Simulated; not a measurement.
Harmonic frequencies (cm⁻¹) at PBE0-D4/def2-TZVP from the program: 133, 209, 237, 375, 433, 464, 630, 763, 858, 881, 909, 926, 1584, 2236, 2248, 2441, 3599, 3692.

Each molecule was computed in one conformer, which needn't be the lowest.

(1) Which molecule is it?
A. `N[SiH2][SeH]`
B. `CC(=N)C#N`
C. `CC(O)C#N`
D. `B[SiH2]C=O`

## Answers

(1) A.

Wall-clock times of runs on species here: PBE0-D4/def2-TZVP vibrational analysis (4 runs), 1.8 to 3 min each. They ran on 2 threads of AMD EPYC 7B13 or Arm Neoverse V1. Shared hosts; development build.
